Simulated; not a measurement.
Program: an electronic-structure code.

input.yaml

```yaml
crystal:
  periodic: [false, false, false]
  atoms:
    - { symbol: O, position_ang: [2.211398, -0.328183, 0.481872] }
    - { symbol: Si, position_ang: [0.846314, -0.130083, -0.320581] }
    - { symbol: C, position_ang: [-0.862737, -0.04323, 0.355483] }
    - { symbol: F, position_ang: [-1.972542, 0.444714, -0.260849] }
    - { symbol: H, position_ang: [0.806831, 0.048027, -1.814663] }
    - { symbol: H, position_ang: [-1.039891, -0.13649, 1.480813] }
magnetization:
  spin_polarized: true
  initial_magnetization: 1
basis:
  gaussian: { orbitals: STO-3G }
hamiltonian:
  xc: pbe
md:
  timestep: 3.0
  n_steps: 25
  ensemble: nvt_langevin
  initial_velocities: maxwell_boltzmann
  seed: 184626
```

Run as:

```bash
$ dft run input.yaml --threads 1 --pin off --max-ram 2048MiB --backend cpu --events-out ev --progress --plain --runs-dir out
```

What does the program answer?

The program refused the input.

```
Error: invalid value for `md.temperature`: is required — the nvt_* ensembles, npt_langevin and the maxwell_boltzmann velocity draw need a target temperature in K
```

Run time: the PBE/STO-3G dynamics run behind this (6 atoms in its input) lasted 0.02 s of wall time on one thread of Arm Neoverse V2. The host was shared with other jobs. The program was a development build.
